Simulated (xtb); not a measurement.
Intended: H$_{2}$N (SMILES [NH2-]), charge -1, singlet, geometry from GFN2-xTB, atoms displaced at random by about 0.06 Å a coordinate, GFN2-xTB (xtb 6.7.1).

Here is a job for xtb.
```
$ xtb mol.xyz --gfn 2 --chrg -1 --uhf 0 --ohess --iterations 3 --json

# file mol.xyz
3

N      0.01612223     0.06280767     0.09647968
H      0.79161569    -0.31573938    -0.42255257
H     -0.71312874    -0.30266550    -0.42622231
```

Output, abridged:

```
          :  Hamiltonian                  GFN2-xTB          :
          :  restarted?                      false          :
          :  GBSA solvation                  false          :
          :  PC potential                    false          :
          :  electronic temp.          300.0000000     K    :
          :  accuracy                    1.0000000          :
          :  -> integral cutoff          0.2500000E+02      :
          :  -> integral neglect         0.1000000E-07      :
          :  -> SCF convergence          0.1000000E-05 Eh   :
          :  -> wf. convergence          0.1000000E-03 e    :
          :  Broyden damping             0.4000000          :
          :  net charge                         -1          :
          :  unpaired electrons                  0          :
          ...................................................

 iter      E             dE          RMSdq      gap      omega  full diag
   1     -4.0325657 -0.403257E+01  0.525E+00   11.58       0.0  T
   2     -4.0425059 -0.994016E-02  0.233E+00   12.09       1.0  T
   3     -4.0430674 -0.561538E-03  0.715E-01   12.25       1.0  T

   *** convergence criteria cannot be satisfied within 3 iterations ***

         #    Occupation            Energy/Eh            Energy/eV
      -------------------------------------------------------------
         1        2.0000           -0.2313247              -6.2947
         2        2.0000           -0.1399056              -3.8070
         3        2.0000           -0.0259472              -0.7061
         4        2.0000            0.0460830               1.2540 (HOMO)
         5                          0.4961374              13.5006 (LUMO)
         6                          0.5943775              16.1738
      -------------------------------------------------------------
                  HL-Gap            0.4500544 Eh           12.2466 eV
ERROR STOP

Error termination. Backtrace:
             Fermi-level            0.2711102 Eh            7.3773 eV

########################################################################
[ERROR] Program stopped due to fatal error
-3- Single point calculation terminated
-2- xtb_calculator_singlepoint: Electronic structure method terminated
-1- scf: Self consistent charge iterator did not converge
########################################################################

abnormal termination of xtb
```

**Question.** What went wrong, and how is it mended?

**Answer.** --iterations 3 is too few SCF cycles. The run doesn't converge: `-1- scf: Self consistent charge iterator did not converge`. Mend: leave the default.
```diff
-$ xtb mol.xyz --gfn 2 --chrg -1 --uhf 0 --ohess --iterations 3 --json
+$ xtb mol.xyz --gfn 2 --chrg -1 --uhf 0 --ohess --json
```
The mended run converges to -4.00318 Eh.
